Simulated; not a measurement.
Gas-phase electronic energies from the program, PBE0-D4/def2-TZVP geometries. CCSD(T)/CBS is the MP2 limit (def2-TZVPP, def2-QZVPP) plus CCSD(T) − MP2 in def2-TZVPP, frozen cores. Functionals use def2-TZVPP. Elements past krypton have def2 core potentials. For Sn outer-core shells are correlated without core-valence functions, which leaves a few kJ/mol of doubt a bond. One conformer a species, not always the lowest.

Consider the isomerisation: `[CH3][SnH2][NH][SiH3]` → `C[NH][SnH2][SiH3]`.

| species | PBE energy (Eh) |
| --- | --- |
| `[CH3][SnH2][NH][SiH3]` | -601.82552 |
| `C[NH][SnH2][SiH3]` | -601.79458 |

(1) Work out ΔE.

Largest T1 diagnostic among the species: 0.013.

Results:

(1) ΔE = (-601.79458) − (-601.82552) = 0.03094 Eh = +81.2 kJ/mol. CCSD(T)/CBS gives +108.9 kJ/mol.

From PBE to PBE0 (25 % exact exchange), in def2-TZVPP and without D4, ΔE moves by +8.1 kJ/mol.

Wall times of runs on species here (13 atoms): PBE0-D4/def2-TZVPP single point (2 runs), 3.7 to 4.1 s each; CCSD(T)/def2-TZVPP single point (2 runs), 5.3 to 5.6 min each. They ran on 4 threads of Arm Neoverse V1. The hosts were shared, and the program was a development build.
